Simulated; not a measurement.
Input:
A basis named .json is the Basis Set Exchange file of that set.

Input:
```yaml
crystal:
  periodic: [false, false, false]
  atoms:
    - {symbol: Cd, position_ang: [0.00000000, 0.00000000, 0.00000000]}
    - {symbol: F, position_ang: [-0.00000000, -0.00000000, -1.93349430]}
    - {symbol: F, position_ang: [0.00000000, 0.00000000, 1.93349430]}
basis:
  gaussian:
    orbitals: def2-QZVPPD.json
magnetization: {spin_polarized: false}
correlation: {method: ccsd_t, electrons: outside_noble_gas}
```

Problem. Predict the final energy.

Solution. -366.90858 Eh (CCSD(T)/def2-QZVPPD). The basis has 220 functions. The run takes around 30 core-seconds (rough).
